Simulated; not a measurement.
Reaction (redistribution): `CCB(C)O` + `O[SiH](O)[SiH3]` → `CB(O)[SiH3]` + `CC[SiH](O)O`

Program: an electronic-structure code. Geometries: PBE0-D4/def2-TZVP. ΔE: electronic, gas phase. CCSD(T)/CBS is the MP2 limit (def2-TZVPP, def2-QZVPP) plus CCSD(T) − MP2 in def2-TZVPP, frozen cores. This one scheme is used for every species. Functionals use def2-TZVPP. Each species was taken in one conformer, which may not be the lowest.

`CCB(C)O`:

Z-matrix (Å, degrees):
```
C
C 1 1.523
H 1 1.095 2 111.6
H 1 1.095 2 111.7 3 -120.5
H 1 1.092 2 112.2 3 119.9
B 2 1.580 1 116.7 3 60.3
H 2 1.099 1 110.0 3 -177.3
H 2 1.098 1 110.3 3 -63.3
O 6 1.363 2 121.0 1 3.8
C 6 1.569 2 122.0 1 -175.3
H 9 0.962 6 112.7 2 -1.0
H 10 1.097 6 109.0 2 78.9
H 10 1.093 6 112.5 2 -38.3
H 10 1.092 6 112.7 2 -162.2
```

`O[SiH](O)[SiH3]`:

Cartesian coordinates in Å:
```
O -0.545 1.882 0.355
Si -0.405 0.266 0.645
O 0.796 -0.090 1.716
Si 0.158 -0.933 -1.288
H 0.187 2.317 -0.085
H -1.734 -0.090 1.206
H 0.693 0.215 2.619
H 1.431 -0.409 -1.858
H -0.908 -0.775 -2.314
H 0.327 -2.382 -0.996
```

`CB(O)[SiH3]`:

Cartesian coordinates in Å:
```
C 0.077 1.646 -0.157
B 0.485 0.177 0.190
O 1.709 -0.024 0.745
Si -0.759 -1.405 -0.166
H -0.153 1.739 -1.224
H -0.846 1.922 0.365
H 0.853 2.372 0.098
H 1.906 -0.945 0.936
H -0.137 -2.696 0.260
H -1.088 -1.523 -1.616
H -2.048 -1.263 0.570
```

`CC[SiH](O)O`:

Z-matrix (Å, degrees):
```
C
C 1 1.527
H 1 1.093 2 111.6
H 1 1.092 2 111.1 3 120.4
H 1 1.094 2 111.4 3 -120.0
Si 2 1.859 1 113.7 3 179.2
H 2 1.096 1 110.7 3 57.7
H 2 1.097 1 110.2 3 -59.2
O 6 1.648 2 105.3 1 59.4
O 6 1.646 2 112.8 1 -177.9
H 6 1.485 2 112.8 1 -61.2
H 9 0.958 6 117.5 2 -173.1
H 10 0.958 6 117.5 2 -55.6
```

Task: Is it downhill or uphill in electronic energy at CCSD(T)/CBS, and by how much? (An estimate is asked.)

Result: the program gave: Uphill: ΔE = +12.6 kJ/mol.

Task: What do these levels give: revPBE-D4, BLYP-D4, r2SCAN0-D4, CAM-B3LYP-D4, ωB97M-V, B2PLYP, BLYP, r2SCAN0, CAM-B3LYP, LC-ωPBE, MP2/def2-SVP, CCSD(T)/def2-TZVPP? (Estimate.)

Result: the program gave: revPBE-D4 14.2, BLYP-D4 12.3, r2SCAN0-D4 14.5, CAM-B3LYP-D4 13.3, ωB97M-V 10.7, B2PLYP 12.6, BLYP 13.6, r2SCAN0 14.7, CAM-B3LYP 13.8, LC-ωPBE 14.4, MP2/def2-SVP 11.4, CCSD(T)/def2-TZVPP 12.0 kJ/mol.

Largest T1 diagnostic among the species: 0.013.

Leaving LDA and LC-ωPBE aside and taking each functional with its dispersion term where it has one, the values spread over 4.9 kJ/mol, from ωB97M-V to PBE0-D4.

Wall times of runs on species here (10 to 14 atoms): revPBE-D4/def2-TZVPP single point (4 runs), 2.1 to 2.8 s each on 2 to 4 threads; LC-wPBE/def2-TZVPP single point (2 runs), 3.3 to 3.8 s each on 2 threads; B3LYP-D4/def2-TZVPP single point (4 runs), 4.9 to 6.5 s each on 2 to 4 threads; B97M-V/def2-TZVPP single point (4 runs), 8.6 to 11 s each on 2 to 4 threads; PBE0-D4/def2-TZVP relaxation (4 runs), 7 to 63 s each on 2 to 4 threads, plus one NVIDIA H100 GPU for one of the runs; CCSD(T)/def2-TZVPP single point (4 runs), 4.2 s to 5 min each on 2 to 4 threads, plus one NVIDIA H100 GPU for one of the runs. They ran on various AMD EPYC, Arm Neoverse and Intel Xeon processors (where recorded). Some hosts and some GPUs were shared with other jobs. The program was a development build.
